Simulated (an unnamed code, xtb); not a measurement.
Two structures of C3H8MgO

Structure X is a singlet given by its coordinates and structure Y is a singlet given by its coordinates. Both are isolated molecules in the gas phase, relaxed with PBE0-D3(BJ)/def2-SVP.

X (Å):

```xyz
13

C    -0.8163   -0.7823    1.5394
C     0.6617   -0.4600    1.3731
C     1.1419   -0.5220   -0.0780
Mg   -0.0343    0.6086   -1.4056
O    -1.0029    1.5625   -2.5394
H    -1.4547   -0.0518    1.0050
H    -1.5488    2.0910   -3.1109
H    -1.0553   -1.7788    1.1327
H    -1.1334   -0.7693    2.5939
H     1.2422   -1.1567    2.0080
H     0.8572    0.5431    1.7931
H     2.1998   -0.2118   -0.1485
H     1.1240   -1.5718   -0.4291
```

Close contacts (Å): C1–C2 1.52, C2–C3 1.53, C3–Mg4 2.10, Mg4–O5 1.77, C1–H6 1.11, C1–H8 1.10, C1–H9 1.10, C2–H10 1.11, C2–H11 1.10, C3–H12 1.10, C3–H13 1.11, O5–H7 0.95.

Y (Å):

```xyz
13

C    -1.3058   -2.4298    0.6477
C    -0.5068   -1.1439    0.5146
C    -1.1678   -0.1164   -0.3957
Mg    0.5733    2.4994   -0.5956
O    -0.4389    1.0421   -0.5102
H    -2.3080   -2.2388    1.0648
H    -0.8058   -3.1532    1.3092
H    -1.4461   -2.9186   -0.3302
H     0.5015   -1.3590    0.1189
H    -0.3568   -0.6821    1.5065
H    -2.1857    0.0946   -0.0020
H    -1.3262   -0.5836   -1.3919
H     1.5209    3.8960   -0.6914
```

Close contacts (Å): C1–C2 1.52, C2–C3 1.52, C3–O5 1.37, Mg4–O5 1.78, C1–H6 1.10, C1–H7 1.10, C1–H8 1.10, C2–H9 1.10, C2–H10 1.10, C3–H11 1.11, C3–H12 1.11, Mg4–H13 1.69.

Question: Which of the two would you expect CCSD(T)/def2-SVP + ΔMP2/def2-TZVPP electronic energies to favour?

Answer: Structure X; the calculation gives E(Y) − E(X) = +12.8 kcal/mol.

Level by level:

| level | geometry | E(Y) − E(X) (kcal/mol) | departure from the last row (kcal/mol) | job, with rough time for the two |
| --- | --- | --- | --- | --- |
| PBE0-D3(BJ)/def2-SVP | PBE0-D3(BJ)/def2-SVP | +8.0 | −4.8 | optimisation, 3.9 min |
| HF/def2-SVP | PBE0-D3(BJ)/def2-SVP | +3.2 | −9.6 | part of the CCSD(T) run |
| MP2/def2-SVP | PBE0-D3(BJ)/def2-SVP | +9.9 | −2.9 | part of the CCSD(T) run |
| CCSD(T)/def2-SVP | PBE0-D3(BJ)/def2-SVP | +7.3 | −5.4 | single point |
| CCSD(T)/def2-SVP + ΔMP2/def2-TZVPP | PBE0-D3(BJ)/def2-SVP | +12.8 |  | single point, 1.8 min |

None of the levels shown reverses the order. The largest departure from CCSD(T)/def2-SVP + ΔMP2/def2-TZVPP is that of HF/def2-SVP, 9.6 kcal/mol. Levels run at GFN2-xTB geometries aren't shown. The last row adds to CCSD(T) the change of the MP2 difference between the two basis sets, here +5.4 kcal/mol, a large step that makes the value less sure.

With harmonic frequencies from PBE0-D3(BJ)/def2-SVP (ideal gas, rigid rotor, one conformer each, 298.15 K, 1 atm): on the last row, ΔE + ΔZPE = +12.2, ΔH = +11.6, ΔG = +12.9 kcal/mol.

The correlated steps freeze 5 core orbitals; the last core shell of Mg is correlated, in a basis made for valence electrons. Mirror images aren't counted in ΔG. Programs: unnamed code; the last row on 2 threads of Intel(R) Xeon(R) Processor @ 2.50GHz (Skylake/Cascade Lake) on a shared host.

Cost: 14 timed runs behind this (inputs of 13 atoms) took 1.8 s to 9.1 min of wall time each (median 17 s), on 2 threads of Intel Xeon at 2.5 GHz (Skylake/Cascade Lake). The machines were shared, and the unnamed code was a development build.
